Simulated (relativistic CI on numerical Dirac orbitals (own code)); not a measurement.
## Sensitivity of the levels of Rg94+ to α and to the nuclear radius

Calculated at this level of theory: Dirac-Coulomb-Breit CI, orbitals from a KLI potential per configuration, derivatives by finite differences, unscaled Slater integrals, QED left out (own radial code, finite nucleus).

Configurations in the expansion (outside the closed core [Ne]): 3s2 3p5, 3s2 3p4 3d, 3s 3p6, 3s2 3p3 3d2, 3s 3p5 3d, 3p5 3d2, 3s 3p4 3d2, 3p6 3d. Levels of other configurations are missing.

With x = (α/α₀)² − 1 an excitation energy changes as ω = ω₀ + qx; K = 2q/ω₀ is the relative enhancement. Terms are leading LS components, so labels can repeat. The field-shift factor is F = δν/δ⟨r²⟩ for the transition from the lowest level.

Lowest level 3s2 3p5 2P°_3/2.

```tsv
Level	ω₀ (cm⁻¹)	q (cm⁻¹)	K	F (GHz/fm²)
3s2 3p4 3d 2D_3/2	3310906	417500	0.252	747
3s2 3p4 3d 4D_5/2	3403817	406600	0.239	762
3s2 3p4 3d 2F_7/2	3410932	375800	0.22	769
3s2 3p4 3d 4P_1/2	3418045	423600	0.248	709
3s2 3p4 3d 2D_3/2	3718988	431900	0.232	804
3s2 3p3 3d2 4F°_3/2	6801835	862800	0.254	1610
3s2 3p3 3d2 2G°_7/2	6888082	825600	0.24	1630
3s2 3p3 3d2 2F°_5/2	6890085	850700	0.247	1600
3s2 3p3 3d2 4D°_1/2	6903799	868200	0.252	1560
3s2 3p3 3d2 2P°_3/2	7268343	909500	0.25	1640
3s2 3p4 3d 2F_7/2	7430717	4.732e+06	1.27	1820
3s2 3p4 3d 4F_9/2	7447655	4.716e+06	1.27	1860
3s2 3p4 3d 2P_1/2	7596172	4.78e+06	1.26	1660
```

At this charge energies of transitions that change n are usually good to better than 1 %, and those within a shell (Δn = 0) to a few per cent.
